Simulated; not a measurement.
The francium ion Fr83+, 4 electrons, occupied as [He] 2s2. All-electron calculation, scalar-relativistic Kohn-Sham, LDA (Slater exchange, VWN5 correlation), spin-polarised, spherical densities, finite nucleus; Fermi nuclear charge, rms radius 5.6951 fm. Program: a radial shooting solver on a logarithmic mesh with Libxc functionals.

Unscreened Slater integrals over Kohn-Sham orbitals (cm^-1). They are taken over the spin-up orbitals.

integral,value
"F0(2s,2s)",3313500
"F0(2s,1s)",4725100
"G0(2s,1s)",515720
"F0(1s,1s)",1.4230e+07

Cost: the run behind this took 0.04 s of wall time on one thread (processor not recorded).
